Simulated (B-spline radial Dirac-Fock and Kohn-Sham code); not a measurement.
The computed values come from an atomic code on a B-spline grid: Dirac-Fock energy differences between relaxed states, corrected for Breit and QED terms. Correlation energy is missing from these numbers.

Question: Identify the element and charge state from the binding energies below (tabulated ground configuration; the least bound level is included).

```
level  binding energy (eV)
   1s             110905.8
   2s              21726.3
2p1/2              20944.0
2p3/2              17549.1
3p1/2               6061.7
3d3/2               4717.9
   4f               1472.0
```

Answer: Th³⁵⁺: Z = 90 with 55 electrons, [Kr] 4d10 4f9. The hydrogen-like estimate √(E/Ry) = 90.3 for the K level lies 0.3 above Z (screening lowers it, relativity raises it); the outermost level, at 1472.0 eV, fixes the charge.
